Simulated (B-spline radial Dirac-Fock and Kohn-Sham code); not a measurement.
# Cross section and asymmetry of the 6p3/2 subshell of Md⁷⁺

System: Md⁷⁺, 1s2 2s2 2p6 3s2 3p6 3d10 4s2 4p6 4d10 4f14 5s2 5p6 5d10 5f8 6s2 6p6. The computed 6p3/2 threshold is 119.0 eV; without correlation, outer thresholds are uncertain by 1 to 2 eV. With an open shell the threshold is an average over the terms of the final ion.

These are calculated numbers from a radial finite-basis atomic code; the model is the independent-particle Dirac-Slater model, thresholds from Dirac-Fock. Interchannel coupling and autoionising resonances are not included, so magnitudes near threshold are approximate.

Q: How do σ and β run from threshold to 400 eV kinetic energy?

A: The cross section shows no minimum in this range. It is largest at the lowest energy, 0.341 Mb. β ranges from -0.43 (at 83.7 eV) to 0.32.

```csv
kinetic energy (eV),σ (Mb),β
1.5,0.341,0.23
2.3,0.336,0.21
3.7,0.328,0.18
5.7,0.316,0.13
9.0,0.300,0.07
14.0,0.278,-0.01
21.9,0.252,-0.11
34.2,0.216,-0.26
53.5,0.177,-0.39
83.7,0.139,-0.43
130.9,0.103,-0.35
204.6,0.0731,-0.14
319.9,0.0502,0.15
```

Run: 10 s of CPU time on 1 thread of Neoverse-N1 (shared host), peak memory 0.43 GiB.
